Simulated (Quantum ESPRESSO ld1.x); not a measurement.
The numbers below are computed, except where a source is named.
All-electron atom: the thorium ion Th0.875+ in [Rn] 6d2 7s1.125 (fractional occupations, a model configuration). Code: ld1.x of Quantum ESPRESSO 7.5. Model: Dirac Kohn-Sham, PBEsol, spin-unpolarised, spherical densities, point nucleus; open shells fill j = l - 1/2 first.

Radial electron density D(r) = 4 pi r^2 rho(r):

r (bohr)  D(r) (e/bohr)
0.001695          40.38
0.002316          57.74
0.00319           79.84
0.004393          104.1
0.006001          125.2
0.008264          137.2
0.01129           135.1
0.01555           124.2
0.02141           123.5
0.02925           146.3
0.04028           172.0
0.05503           161.5
0.07579           139.3
0.1044            159.9
0.1426            155.7
0.1964            105.1
0.2704            114.6
0.3694            101.6
0.5087            49.84
0.695             35.96
0.9571            22.50
1.318             11.15
1.801             6.956
2.48              3.194
3.415             1.237
4.665            0.4208
6.425           0.06695
8.777          0.003710

D(r) has 4 maxima, at r = 0.00917, 0.0436, 0.121, 0.302 bohr, and minima at 0.0187, 0.0770, 0.216 bohr, inside which lie 2.07, 10.97, 30.16 electrons.

Cost: the calculation behind this took 1 s (wall time) on one thread of Intel Xeon at 2.6 GHz. The host was shared with other jobs.
